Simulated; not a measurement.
Consider the cleavage of the Al–Sn bond: `[CH3][SnH]([AlH2])[SiH3]` + CH₃SH → `C[S][AlH2]` + `[CH3][SnH2][SiH3]`.

Calculated with an electronic-structure code (gas phase, PBE0-D4/def2-TZVP geometries, no zero-point term in ΔE). CBS: MP2 limit from def2 TZ/QZ plus the TZ coupled-cluster correction, frozen cores. This one scheme is used for every species. Functionals use def2-TZVPP. Elements past krypton have def2 core potentials. For Sn outer-core shells are correlated without core-valence functions, which leaves a few kJ/mol of doubt a bond.

**Question.** Is it downhill or uphill in electronic energy at CCSD(T)/CBS, and by how much? (Best estimate.)

**Answer.** The program gave: Downhill: ΔE = -68.6 kJ/mol.

**Question.** What do these levels give: CAM-B3LYP-D4, B2PLYP, revPBE, PBE0, r2SCANh, RPA@PBE/def2-TZVPP? (Estimate.)

**Answer.** Computed: CAM-B3LYP-D4 -74.0, B2PLYP -72.1, revPBE -64.4, PBE0 -67.1, r2SCANh -73.4, RPA@PBE/def2-TZVPP -67.6 kJ/mol.

Largest T1 diagnostic among the species: 0.012.

From BLYP to BHLYP (50 % exact exchange), in def2-TZVPP and without D4, ΔE moves by −3.9 kJ/mol. Leaving LDA and LC-ωPBE aside and taking each functional with its dispersion term where it has one, the values, not all of them listed here, spread over 19.6 kJ/mol, from B97M-V to PBE-D4. LDA lies −4.1 kJ/mol from PBE without D4.

Wall times of runs on species here (6 to 13 atoms): PBE-D4/def2-TZVPP single point (4 runs), 0.4 to 2.5 s each; PBE0-D4/def2-TZVP vibrational analysis (4 runs), 7.5 s to 3.9 min each. They ran on 2 to 4 threads of various AMD EPYC and Intel Xeon processors (where recorded). Some hosts were shared, so the times are rough. The program was a development build.
